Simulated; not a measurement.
Sg, configuration [Rn] 5f14 6d4 7s2. Method: scalar-relativistic Kohn-Sham, Wu-Cohen GGA, spin-polarised, spherical densities, point nucleus; open shells are filled with parallel spins first (spin-orbit coupling, left out, can overturn this in heavy ions); computed with a radial shooting solver on a logarithmic mesh with Libxc functionals.

Normalised radial functions P(r) = r R(r), r in bohr:

```
   r/bohr * 5f up, o 7s up (the largest magnitude, 1.14, reaches the edge; | marks zero, & curves that meet)
 0.001965                             *o
 0.002706                             *o
 0.003697                             *o
 0.005091                             *o
 0.006956                             *o
 0.009579                             &
  0.01309                             &
  0.01802                            o*
  0.02462                           o *
   0.0339                           o |*
  0.04669                             o*
  0.06379                             | o*
  0.08784                             |  o   *
     0.12                             |o         *
   0.1653                          o  |              *
   0.2258                          o  |             *
   0.3109                             | o*
   0.4248                *            |    o
    0.585   *                        o|
   0.8056  *                   o      |
    1.101          *             o    |
    1.516                   *         |     o
     2.07                         *   |              o
    2.851                            *|              o
    3.895                             *         o
    5.364                             *   o
    7.329                             *o
    10.09                             &
```

5f up: eigenvalue -29.458 eV, 1 radial node at r = 0.332 bohr, <r> = 0.866 bohr, 90 % of the charge inside 1.34 bohr. 7s up: eigenvalue -7.556 eV, 6 radial nodes at r = 0.0115, 0.0494, 0.128, 0.278, 0.572, 1.28 bohr, <r> = 2.93 bohr, 90 % of the charge inside 4.28 bohr.

The run behind this took 0.42 s of wall time on one thread (processor not recorded).
